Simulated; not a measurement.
CH3FMoO3, SMILES `C[O][Mo](=[O])(=[O])[F]`, one more setting.

```yaml
crystal:
  periodic: [false, false, false]
  atoms:
    - {symbol: C, position_ang: [0.266994, -1.263785, 0.964235]}
    - {symbol: O, position_ang: [0.584202, 0.166270, 0.319562]}
    - {symbol: Mo, position_ang: [-0.013044, 1.016519, -0.797334]}
    - {symbol: O, position_ang: [-1.247816, 0.223351, -1.894244]}
    - {symbol: O, position_ang: [1.146580, 1.555106, -1.630675]}
    - {symbol: F, position_ang: [-0.931599, 2.636869, -0.210431]}
    - {symbol: H, position_ang: [1.215330, -1.915377, 0.967251]}
    - {symbol: H, position_ang: [-0.456533, -1.830482, 0.595030]}
    - {symbol: H, position_ang: [-0.026383, -0.961986, 1.966503]}
basis:
  gaussian: {orbitals: x2c-TZVPPall, point_charges: [{charge: 1.00, position_ang: [4.981, -0.740, -0.540]}]}
hamiltonian: {xc: {name: HSE06}, pseudopotentials: {relativity: scalar}}
scf: {lower_state_search: full}
```

```sh
$ dft run in.yaml --threads 4 --pin off --events-out ev --progress --plain --max-ram 10444MiB
```

Output, abridged:

```
Functional definition: HSE06
1575 factors; their error is unknown
110 factors; integrals over basis functions are off by at most 1.1e-6 eV
mean field evaluation 1: about -120083.9718 eV, gradient 1.0e2 eV
mean field evaluation 2: about -119879.6258 eV, gradient 3.3e2 eV
mean field evaluation 4: about -120093.8431 eV, gradient 6.3e1 eV
mean field evaluation 8: about -120100.7401 eV, gradient 8.5e-1 eV
mean field evaluation 16: about -120100.9160 eV, gradient 4.5e-4 eV
mean field evaluation 128: about -120100.9160 eV, gradient 3.7e-3 eV
mean field -120100.91601004 eV, -4413.6272560441 hartree, gradient 6.1e-5 eV, S^2 0.000000; 4 other end points of the search recorded, 0 dependent functions left out
reference -120100.91608324 eV, -4413.6272587343 hartree; 42, 42 occupied and 234, 234 virtual orbitals, 1575 factors
Total energy: -120100.91608324 eV, -4413.6272587343 hartree
Relativity: scalar
```

It took 26 s on 4 threads of an Arm Neoverse V1 on a shared host, with 1.1 GiB of host memory at the peak.
